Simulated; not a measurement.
Exchange energies: the exact (Fock) value of the Kohn-Sham orbitals and density-functional approximations, as 100 (|E| - |E exact|)/|E exact|, negative where the magnitude is too small. Species: Po+ [Hg] 6p3; Pm54+ [He] 2s2 2p3. All-electron calculation, non-relativistic Kohn-Sham, PBE, spin-polarised, spherical densities, point nucleus. Program: a radial shooting solver on a logarithmic mesh with Libxc functionals. Every spin shell is full or empty, so the densities are truly spherical. Functionals are evaluated on that one density, not self-consistently.

| functional | Po+ | Pm54+ |
|---|---|---|
| exact (hartree) | -372.978 | -75.9904 |
| LDA | -3.75 | -9.47 |
| revPBE | -0.29 | -0.32 |
| RPBE | -0.25 | -0.15 |
| PW86 | -0.43 | +0.06 |
| SOGGA | -1.80 | -4.30 |
| B86b | -0.03 | -0.33 |
| TPSS | -0.46 | +0.02 |
| Tao-Mo | -0.86 | -0.31 |

Cost: of two timed runs behind this, the shorter took 0.13 s of wall time and the longer 0.44 s, on one thread (processor not recorded).
